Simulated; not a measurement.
Values are calculated unless marked as measured or tabulated.
Effect of the nuclear size on the fermium ion Fm3+, [Rn] 5f11. Code: a radial shooting solver on a logarithmic mesh with Libxc functionals. Model: Dirac Kohn-Sham, PBE, spin-unpolarised, spherical densities, finite nucleus; open shells are shared between the two j in proportion to 2j + 1; Fermi nuclear charge, rms radius 5.89 fm. The rms radius is varied about that value; shifts are against it.

| rms radius (fm) | total energy shift (eV) | density at nucleus (e/bohr^3) | 1s1/2 shift (meV) | 2s1/2 shift (meV) | 5p1/2 shift (meV) | 6s1/2 shift (meV) | 6p1/2 shift (meV) | 5f7/2 shift (meV) | 7s1/2 (empty) shift (meV) |
|---|---|---|---|---|---|---|---|---|---|
| 5.1907 | -178 | 1.328e+07 | -66900 | -12300 | -21.4 | -45.7 | -3.37 | 3.56 | -7.48 |
| 5.6674 | -56.5 | 1.25e+07 | -21300 | -3920 | -6.83 | -14.5 | -1.07 | 1.13 | -2.38 |
| 5.8852 | 0 | 1.218e+07 | 0.000 | 0.000 | 0.000 | 0.000 | 0.000 | 0.000 | 0.000 |
| 6.4561 | 151 | 1.142e+07 | 56900 | 10500 | 18.3 | 38.8 | 2.88 | -3.03 | 6.36 |
| 6.4737 | 156 | 1.14e+07 | 58700 | 10800 | 18.9 | 40.0 | 2.97 | -3.13 | 6.56 |

Slopes of the eigenvalues against <r^2> in GHz/fm^2, as finite differences over the two radii next to the reference (eigenvalue slopes, not the field-shift constants of lines): 1s1/2 1980000, 2s1/2 364000, 5p1/2 636, 6s1/2 1350, 6p1/2 99.9, 5f7/2 -105, 7s1/2 (empty) 221.

Time and hardware: 5 timed runs behind this took 0.21 to 0.23 s of wall time each (median 0.22 s), on one thread of Intel Xeon Platinum 8375C. The hosts were shared, so the times are rough.
